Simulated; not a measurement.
Q: Ionisation ladder of neptunium, from Np22+ to Np43+. Each ion is in the ground configuration listed by NIST, and IE = E(next ion) - E(this ion). All-electron calculation, scalar-relativistic Kohn-Sham, SCAN, spin-polarised, spherical densities, finite nucleus; open shells are filled with parallel spins first (spin-orbit coupling, left out, can overturn this in heavy ions); meta-GGA in the generalised Kohn-Sham scheme; Fermi nuclear charge, rms radius 5.7436 fm. Program: a radial shooting solver on a logarithmic mesh with Libxc functionals.

species           configuration  IE, Delta-SCF (eV)  -e(HOMO) (eV)     HOMO
Np22+             [Xe] 4f14 5d3              562.76         548.72    5d up
Np23+             [Xe] 4f14 5d2              591.73         577.59    5d up
Np24+             [Xe] 4f14 5d1              620.81         606.67    5d up
Np25+                 [Xe] 4f14                   ?         768.69       5p
Np26+    [Kr] 4d10 4f14 5s2 5p5              815.58         800.00  5p down
Np27+    [Kr] 4d10 4f14 5s2 5p4              847.36         832.84  5p down
Np28+    [Kr] 4d10 4f14 5s2 5p3              889.42         873.95    5p up
Np29+    [Kr] 4d10 4f14 5s2 5p2              922.11         906.16    5p up
Np30+    [Kr] 4d10 4f14 5s2 5p1                   ?         939.91    5p up
Np31+        [Kr] 4d10 4f14 5s2              1116.8         1101.1       5s
Np32+        [Kr] 4d10 4f14 5s1                   ?         1140.6    5s up
Np33+            [Kr] 4d10 4f14              1368.9         1337.8       4f
Np34+            [Kr] 4d10 4f13              1432.7         1401.1  4f down
Np35+            [Kr] 4d10 4f12              1497.5         1465.5  4f down
Np36+            [Kr] 4d10 4f11              1563.1         1530.7  4f down
Np37+            [Kr] 4d10 4f10              1629.6         1596.8  4f down
Np38+             [Kr] 4d10 4f9              1697.0         1663.8  4f down
Np39+             [Kr] 4d10 4f8              1765.1         1731.5  4f down
Np40+             [Kr] 4d10 4f7              1857.3         1822.5    4f up
Np41+             [Kr] 4d10 4f6                   ?         1893.6    4f up
Np42+             [Kr] 4d10 4f5              2001.2         1965.6    4f up
Np43+             [Kr] 4d10 4f4              2074.4         2038.4    4f up

Estimate the withheld Delta-SCF values.

A: Np25+: 783.74 eV (NIST 770); Np30+: 954.85 eV (NIST 1020); Np32+: 1156.4 eV (NIST 1170); Np41+: 1928.8 eV (NIST 1910).

Cost: 23 timed runs behind this needed 0.2 to 0.28 s of wall time each (median 0.22 s), on one thread (processor not recorded).
